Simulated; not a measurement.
`[F][Zn][CH2][SeH]` + H₂ → `[F][ZnH]` + `C[SeH]` at 500 K and 1 bar (hydrogenolysis of a Zn–C bond).

Program: an electronic-structure code. Geometries: PBE0-D4/def2-TZVP. ΔE: electronic, gas phase. CCSD(T)/CBS is the MP2 limit (def2-TZVPP, def2-QZVPP) plus CCSD(T) − MP2 in def2-TZVPP, frozen cores. This one scheme is used for every species. For Se outer-core shells are correlated without core-valence functions, which leaves a few kJ/mol of doubt a bond. Scalar relativity is left out up to krypton. One conformer a species, not always the lowest.

```tsv
species	CCSD(T)/CBS energy (Eh)	H − E (kJ/mol)	S (J/(mol·K))
`[F][Zn][CH2][SeH]`	-4318.76177	134.8	397.5
H₂	-1.17544	41.0	145.5
`[F][ZnH]`	-1878.79355	41.6	257.8
`C[SeH]`	-2441.15625	142.1	299.3
```

H − E and S are ideal-gas, rigid-rotor, harmonic terms from PBE0-D4/def2-TZVP, for one conformer and one mirror image of each species. For small species the MP2-based limit differs from directly extrapolated CCSD(T) by up to some mEh (0.8 for H₂); such offsets cancel only in part. 1 Eh = 2625.50 kJ/mol, R = 8.31446 J/(mol·K).

Question: By hand: ΔE, ΔH, ΔS and ΔG.

Answer: ΔE = (-1878.79355) + (-2441.15625) − (-4318.76177) − (-1.17544) = -0.01259 Eh = -33.1 kJ/mol. Δ(H − E) = 41.6 + 142.1 − 134.8 − 41.0 = 7.9, so ΔH = -25.2 kJ/mol. ΔS = 257.8 + 299.3 − 397.5 − 145.5 = 14.1 J/(mol·K). ΔG = -25.2 − 500 × (14.1)/1000 = -32.2 kJ/mol.

Question: By hand: the equilibrium constant, and the temperature at which ΔG would vanish if ΔH and ΔS stayed fixed.

Answer: log₁₀ K = −ΔG/(RT ln 10) = 3.4. ΔH and −TΔS have one sign here, so there is no such temperature.

The number of gas molecules stays the same, so ΔS is small and ΔH decides. A doubt of 5 kJ/mol in ΔE shifts log₁₀ K by 0.5 here. Other conformers and mirror images would add mixing entropy, several J/(mol·K) or more a flexible species. These are equilibria of isolated gas molecules and say nothing of rates. Largest T1 diagnostic: 0.018 (customary marks: 0.02 for closed shells, 0.045 for open ones).

Wall times of runs on species here (2 to 7 atoms): CCSD(T)/def2-QZVPP single point, 0.15 s on 2 threads; PBE0-D4/def2-TZVPP single point (4 runs), 0.05 to 3.1 s each on 2 to 4 threads; PBE0-D4/def2-TZVP relaxation (4 runs), 0.15 to 33 s each on 2 to 4 threads; CCSD(T)/def2-TZVPP single point (2 runs), 0.1 to 17 s each on 2 threads; MP2/def2-QZVPP single point, 9.5 s on 2 threads; PBE0-D4/def2-TZVP vibrational analysis (4 runs), 0.15 s to 2.5 min each on 2 to 4 threads. The processor was AMD EPYC 7R13 (where recorded). Some hosts were shared with other jobs. The program was a development build.
